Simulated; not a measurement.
`[F][AlH][O][SiH3]` + `[CH3][Al]([OH])[SH]` → `[OH][Al]([SH])[AlH][F]` + `CO[SiH3]`  (redistribution)

Program: an electronic-structure code. Geometries: PBE0-D4/def2-TZVP. ΔE: electronic, gas phase. CCSD(T)/CBS adds triple-zeta CCSD(T) − MP2 to the extrapolated MP2 energy (def2 sets, frozen cores). This one scheme is used for every species. DFT in def2-TZVPP. B3LYP here is the variant with VWN-RPA as its local correlation; programs differ in this. HSE06 is defined as in plane-wave codes. One conformer a species, not always the lowest.

```tsv
level	ΔE (kJ/mol)	difference from CCSD(T)/CBS
LDA (SPW92)	235.3	-23.5
PBE-D4	231.2	-27.6
revPBE-D4	229.2	-29.6
BLYP-D4	246.7	-12.1
r2SCAN-D4	260.4	1.6
B97M-V	262.0	3.2
PBE0-D4	239.9	-18.9
B3LYP-D4	253.0	-5.8
r2SCANh-D4	261.3	2.5
r2SCAN0-D4	262.2	3.4
HSE06-D4	239.6	-19.2
CAM-B3LYP-D4	258.8	0.0
ωB97X-V	248.4	-10.4
ωB97M-V	264.8	6.0
PBE-QIDH	256.0	-2.8
PBE	230.8	-28.0
revPBE	229.2	-29.6
BLYP	245.9	-12.9
r2SCAN	260.3	1.5
PBE0	239.6	-19.2
B3LYP	252.4	-6.4
r2SCANh	261.1	2.3
r2SCAN0	262.1	3.3
HSE06	239.3	-19.5
BHLYP	260.1	1.3
LC-ωPBE	252.3	-6.5
RPA@PBE/def2-TZVPP	242.8	-16.0
HF/def2-SVP	256.1	-2.7
MP2/def2-SVP	267.5	8.7
CCSD/def2-SVP	251.5	-7.3
CCSD(T)/def2-SVP	248.5	-10.3
HF/def2-TZVPP	258.1	-0.7
MP2/def2-TZVPP	273.5	14.7
SCS-MP2/def2-TZVPP	265.5	6.7
CCSD/def2-TZVPP	257.9	-0.9
CCSD(T)/def2-TZVPP	256.3	-2.5
HF/def2-QZVPP	260.0	1.2
MP2/def2-QZVPP	275.6	16.8
SCS-MP2/def2-QZVPP	268.0	9.2
HF/CBS(def2)	260.2	1.4
CCSD(T)/CBS	258.8	0
```

Largest T1 diagnostic among the species: 0.013.

From PBE to PBE0 (25 % exact exchange), in def2-TZVPP and without D4, ΔE moves by +8.8 kJ/mol. Leaving LDA and LC-ωPBE aside and taking each functional with its dispersion term where it has one, the values spread over 35.5 kJ/mol, from revPBE-D4 to ωB97M-V. LDA lies +4.5 kJ/mol from PBE without D4. At CCSD(T), def2-SVP lies −10.3 kJ/mol from the extrapolated value and def2-TZVPP −2.5 kJ/mol.

CCSD(T)/CBS has its own doubt, a few kJ/mol and more with outer-core shells, so smaller differences from it don't rank the levels.

Wall-clock times of runs on species here (8 to 9 atoms): BLYP-D4/def2-TZVPP single point (4 runs), 1.9 to 3.3 s each on 2 threads; LC-wPBE/def2-TZVPP single point (2 runs), 2.7 to 4 s each on 2 threads; r2SCAN-D4/def2-TZVPP single point (4 runs), 4.3 to 9 s each on 2 threads; r2SCANh-D4/def2-TZVPP single point (4 runs), 4.5 to 9.5 s each on 2 threads; CCSD(T)/def2-QZVPP single point, 15 s on one NVIDIA H100 GPU, with 2 threads; PBE0-D4/def2-TZVP vibrational analysis (4 runs), 80 s to 2.9 min each on 2 threads. They ran on AMD EPYC 7R13 or Arm Neoverse V2 (where recorded). Some hosts and some GPUs were shared with other jobs. The program was a development build.
